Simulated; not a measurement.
Two structures, one formula

Two isomers of CHBOSe, closed shell, relaxed at PBE0-D4/def2-TZVP (vibrations not checked).

A:

```xyz
5
angstrom
Se -2.3369 -0.3495 -0.2240
C -0.6345 -0.0831 -0.0624
B 0.7708 0.3647 0.0339
O 0.4469 -0.9494 0.2055
H 1.7537 1.0172 0.0470
```

B:

B1  (0.552, -0.274, 0.329)
C2  (-0.958, -0.534, 0.007)
O3  (-1.287, -1.345, -0.825)
Se4  (2.216, 0.018, 0.690)
H5  (-1.725, 0.045, 0.563)
(Å)

Computed with an electronic-structure code (basis: def2-TZVPP); correlated methods freeze the cores. Filled d shells of the heavier atoms are correlated. The def2 sets are not built for correlating such inner shells, so the correlated values are less sure here. B3LYP uses VWN-RPA correlation.

Q: Which structure is lower at CCSD(T), and by how much? (Judge from chemistry; the value comes from the calculation.)

A: Computed: B, by 20.45 kcal/mol (electronic energy, against the other). By their contacts, A is CHBOSe ([Se][C]1[BH][O]1) and B is CHBOSe ([O][CH][B][Se]).

All methods give the same order:

```csv
method,E(B) − E(A) (kcal/mol)
PBE-D4,-16.16
r2SCAN-D4,-16.32
PBE0-D4,-17.16
B3LYP-D4,-18.86
wB97M-V,-16.91
HF,-25.10
MP2,-18.45
CCSD,-21.24
CCSD(T),-20.45
```

T1 diagnostic: at most 0.018. The restricted Hartree–Fock reference is unstable towards an unrestricted one at one or more of these structures.

Labels in which every atom is bracketed show which atoms are joined, not bond orders.

Timing: 12 timed runs behind this (inputs of 5 atoms) took 1.8 to 45 s of wall time each (median 3.3 s), on 2 threads of AMD EPYC 7R43 or Arm Neoverse V1. Among them: PBE-D4/def2-TZVPP (2 runs), 1.8 s each; CCSD(T)/def2-TZVPP (2 runs), 42 to 45 s each. The times give a sense of scale, and aren't a controlled comparison. The hosts were shared, and the program was a development build.
